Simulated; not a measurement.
Reactions of `[CH3][Ge]([SH])([Cl])[Cl]`.

Calculated with an electronic-structure code (gas phase, PBE0-D4/def2-TZVP geometries, no zero-point term in ΔE). CCSD(T)/CBS adds triple-zeta CCSD(T) − MP2 to the extrapolated MP2 energy (def2 sets, frozen cores). This one scheme is used for every species. Double bonds are as drawn, so ΔE can hold a change between cis and trans. DFT in def2-TZVPP. Open shells (•) are unrestricted, without spin–orbit coupling. def2 core potentials past Kr. For Ge, Sn outer-core shells are correlated without core-valence functions, which leaves a few kJ/mol of doubt a bond. Scalar relativity is left out up to krypton. One conformer a species, not always the lowest.

```csv
reaction,HF/CBS(def2) (kJ/mol),r2SCAN-D4 (kJ/mol),CCSD/CBS(def2) (kJ/mol),B2PLYP (kJ/mol),CCSD(T)/CBS(def2) (kJ/mol)
`[CH3][Ge]([SH])([Cl])[Cl]` + `B[SiH2]C` → `[CH3][GeH]([Cl])[Cl]` + `B[SiH](C)S`,-14,-10,-13,-9,-12
`[CH3][Ge]([SH])([Cl])[Cl]` + `C[SiH](F)CO` → `[F][Ge]([SH])([Cl])[Cl]` + `C[SiH](C)CO`,97,88,99,93,97
`[CH3][Ge]([SH])([Cl])[Cl]` + H₂ → `[CH3][GeH]([Cl])[Cl]` + H₂S,5,36,25,27,32
`[CH3][Ge]([SH])([Cl])[Cl]` → `[CH2]` (triplet) + `[SH][GeH]([Cl])[Cl]`,332,464,476,476,488
`[CH3][Ge]([SH])([Cl])[Cl]` + `COC[SiH2]P` → `C[O][Ge]([SH])([Cl])[Cl]` + `CC[SiH2]P`,-77,-79,-78,-77,-79
`[CH3][Ge]([SH])([Cl])[Cl]` + `[OH][Sn][OH]` → `C[O][Sn][OH]` + `[SH][GeH]([Cl])[Cl]`,95,109,112,106,114
`[CH3][Ge]([SH])([Cl])[Cl]` + `FC1C[SiH2]1` → `[CH3][GeH]([SH])[Cl]` + `F[C@H]1[SiH2][C@@H]1Cl`,156,151,150,150,149
`[CH3][Ge]([SH])([Cl])[Cl]` → `[CH3]`• + `[SH][Ge]([Cl])[Cl]`•,240,312,346,324,354
`[CH3][Ge]([SH])([Cl])[Cl]` + `O/C=N/[SiH3]` → `[SH][GeH]([Cl])[Cl]` + `C/C(O)=N\[SiH3]`,22,26,29,30,30
`[CH3][Ge]([SH])([Cl])[Cl]` → `[SH][GeH2][CH](Cl)Cl`,340,318,314,318,310
```

Largest T1 diagnostic: 0.018, for `[OH][Sn][OH]`.

Wall times of runs on species here (2 to 15 atoms): PBE0-D4/def2-TZVPP single point (24 runs), 0.05 to 15 s each on 2 to 4 threads; PBE0-D4/def2-TZVP vibrational analysis (17 runs), 0.15 s to 5.8 min each on 2 to 4 threads, plus one NVIDIA H100 GPU for 2 of the runs. They ran on various AMD EPYC, Arm Neoverse and Intel Xeon processors (where recorded). Some hosts and some GPUs were shared, and the program was a development build.
